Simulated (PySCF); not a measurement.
## Adiabatic ionisation energy: calculation against experiment

Energies: ωB97X-D3(BJ)/ma-def2-TZVP (PySCF, density fitting, integration grid level 2) on PBE0-D3(BJ)/def2-SVP structures. Zero-point energies come from unscaled PBE0-D3(BJ)/def2-SVP harmonic frequencies.

| molecule | computed / eV | measured / eV | difference |
| --- | --- | --- | --- |
| `C=C/C=C/C` (C5H8) | 8.30 | 8.59 | -0.29 |
| 4-fluorotoluene, `Cc1ccc(F)cc1` (C7H7F) | 8.62 | 8.79 | -0.17 |
| 2-methyl-1-buten-3-yne, `C#CC(=C)C` (C5H6) | 8.97 | 9.25 | -0.28 |
| `CCS` (C2H6S) | 9.27 | 9.31 | -0.04 |
| hydrogen selenide, `[SeH2]` (H2Se) | 9.90 | 9.89 | 0.01 |
| oxirane, `C1CO1` (C2H4O) | 10.48 | 10.56 | -0.08 |
| propiolaldehyde, `C#CC=O` (C3H2O) | 10.58 | 10.80 | -0.22 |
| methyl formate, `COC=O` (C2H4O2) | 10.72 | 10.84 | -0.12 |
| `F[Si](F)(F)F` (F4Si) | 15.25 | 15.24 | 0.01 |

Measured values: NIST Chemistry WebBook, evaluated or the median of agreeing entries. Mean signed difference -0.13 eV, mean absolute 0.14 eV, over these rows.

Notes. `F[Si](F)(F)F` (F4Si): F3 and F4 are equivalent in the parent, but the relaxed radical cation is symmetry-broken (Td to C2v), as a Jahn-Teller-type distortion or an artefact of the method; its spin populations, distances and adiabatic value belong to that structure.

What do calculation and experiment give for hydrogen peroxide, `OO` (H2O2)?

Computed 10.50 eV, measured 10.58 eV.

Timing: 10 timed runs behind this (inputs of 3 to 15 atoms) took 16 s to 33 min of wall time each (median 3.9 min), on one thread of various AMD EPYC, Arm Neoverse and Intel Xeon processors. The hosts were shared, so the times are rough.
